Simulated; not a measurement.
Reactions of BFH$_{6}$OSi$_{2}$ (`B[SiH2]O[SiH2]F`).

Program: an electronic-structure code. Geometries: PBE0-D4/def2-TZVP. ΔE: electronic, gas phase. CBS: MP2 limit from def2 TZ/QZ plus the TZ coupled-cluster correction, frozen cores. This one scheme is used for every species. DFT in def2-TZVPP. Open shells (•) are unrestricted, without spin–orbit coupling. def2 core potentials past Kr. For Se, Te outer-core shells are correlated without core-valence functions, which leaves a few kJ/mol of doubt a bond. Scalar relativity is left out up to krypton. Each species was taken in one conformer, which may not be the lowest.

```
                                                               reaction  CCSD(T)/CBS(def2) (eV)
     `B[SiH2]O[SiH2]F` + `CC(O)[SeH]` → `B[Se]C(C)O` + `F[SiH2]O[SiH3]`                   -1.44
`B[SiH2]O[SiH2]F` + `[SiH3]C[SeH]` → `B[SiH2][SiH3]` + `F[SiH2]OC[SeH]`                    1.84
                             `B[SiH2]O[SiH2]F` → `BO[SiH2]F` + `[SiH2]`                       ?
                       `B[SiH2]O[SiH2]F` → `[BH2]`• + `F[SiH2]O[SiH2]`•                    3.96
          `B[SiH2]O[SiH2]F` + `O[SiH3]` → `F[SiH2]O[SiH2][SiH3]` + `BO`                   -0.81
                 `B[SiH2]O[SiH2]F` + H₂Te → `B[TeH]` + `F[SiH2]O[SiH3]`                   -1.11
                        `B[SiH2]O[SiH2]F` + H₂ → `F[SiH2]O[SiH3]` + BH₃                       ?
    `B[SiH2]O[SiH2]F` + `OCOC[SiH3]` → `OCO[SiH2]F` + `B[SiH2]OC[SiH3]`                    0.34
            `B[SiH2]O[SiH2]F` + `CC(N)F` → `B[SiH2]C` + `NC(F)O[SiH2]F`                       ?
                      `B[SiH2]O[SiH2]F` + H–F → `F[SiH2]O[SiH2]F` + BH₃                   -1.78
```

Task: Fill in the missing values. (An estimate is asked.)

Result: Computed: `B[SiH2]O[SiH2]F` → `BO[SiH2]F` + `[SiH2]`: +1.87 eV; `B[SiH2]O[SiH2]F` + H₂ → `F[SiH2]O[SiH3]` + BH₃: -0.40 eV; `B[SiH2]O[SiH2]F` + `CC(N)F` → `B[SiH2]C` + `NC(F)O[SiH2]F`: +1.32 eV.

Largest T1 diagnostic: 0.015, for `B[TeH]`.

Wall-clock times of runs on species here (2 to 14 atoms): PBE0-D4/def2-TZVPP single point (26 runs), 0.05 to 3.9 s each; PBE0-D4/def2-TZVP relaxation (26 runs), 0.15 s to 4 min each; PBE0-D4/def2-TZVP vibrational analysis (18 runs), 0.15 s to 2.6 min each; CCSD(T)/def2-TZVPP single point (26 runs), 0.1 s to 14 min each. They ran on 2 to 4 threads of various AMD EPYC, Arm Neoverse and Intel Xeon processors (where recorded). Some hosts were shared, and the program was a development build.
